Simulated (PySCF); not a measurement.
C2H3BFNO2. Atoms are numbered in the order given.

```xyz
10

B      0.5833     0.5381     0.0000
F      1.9077     0.4107     0.0000
N     -0.2413    -0.6378     0.0000
C     -0.3329    -1.8422     0.0000
O     -0.5128    -2.9974     0.0000
O      0.0743     1.7794     0.0000
C     -1.3111     2.0667     0.0000
H     -1.5525     2.6630     0.8931
H     -1.5525     2.6630    -0.8931
H     -1.9196     1.1487     0.0000
```

Geometry: r2SCAN-D4/def2-SVP. This is a generated structure with no PubChem entry under its InChIKey; it may be hypothetical. Other conformers were not sampled.

Method: B3LYP/def2-TZVP run with PySCF.

ESP charges are fitted to the potential on shells at 1.4 to 2.0 van der Waals radii. Atomic charges (e):

```csv
atom,meta-Löwdin,ESP fit,IAO
B1,0.59,0.76,0.69
F2,-0.31,-0.32,-0.33
N3,-0.35,-0.46,-0.42
C4,0.52,0.56,0.57
O5,-0.34,-0.34,-0.35
O6,-0.37,-0.36,-0.40
C7,-0.10,-0.16,-0.18
H8,0.12,0.12,0.15
H9,0.12,0.12,0.15
H10,0.11,0.08,0.14
```

**Question.** Give the Mayer and Wiberg (Löwdin basis) orders of the bonds. (The exact figures need the calculation; the answer reports its results.)

**Answer.** 
```tsv
bond	Mayer	Wiberg
B1–F2	1.20	2.05
B1–N3	1.08	1.42
N3–C4	2.07	2.33
C4–O5	2.13	2.85
B1–O6	1.36	1.90
O6–C7	0.89	1.38
C7–H8	0.97	0.94
C7–H9	0.97	0.94
C7–H10	0.97	0.92
```
